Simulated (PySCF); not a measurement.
Working out the excitation energy of At

At [Xe] 4f14 5d10 6s2 6p5 (2P) → At [Xe] 4f14 5d10 6s2 6p4 6d1 (high-spin determinant). Calculation: PySCF 2.14, in aug-cc-pwCVDZ-PP with ECP60MDF (6s5p4d1f, 48 functions); a scalar-relativistic core potential. Frozen: nothing. Energies in hartree (1 hartree = 27.21139 eV):

| part | At (lower) | At (upper) |
| --- | --- | --- |
| UHF | -261.354791 | -261.043649 |
| MP2 opposite-spin | -0.331249 | -0.310911 |
| MP2 same-spin | -0.196050 | -0.185678 |

Q: What does Hartree-Fock give?

A: (-261.043649) − (-261.354791) = 0.311142 hartree = 8.467 eV.

Q: What do MP2 and SCS-MP2 (6/5 opposite-spin, 1/3 same-spin) give?

A: The opposite-spin parts differ by 0.553 eV and the same-spin parts by 0.282 eV. MP2: 8.467 + (0.553) + (0.282) = 9.302 eV. SCS-MP2: 8.467 + 1.2 × (0.553) + (0.282)/3 = 9.225 eV.

One determinant can mix LS terms or lose the atom's symmetry, so its energy needn't be that of a pure term.

A double-zeta basis recovers only part of the correlation energy.
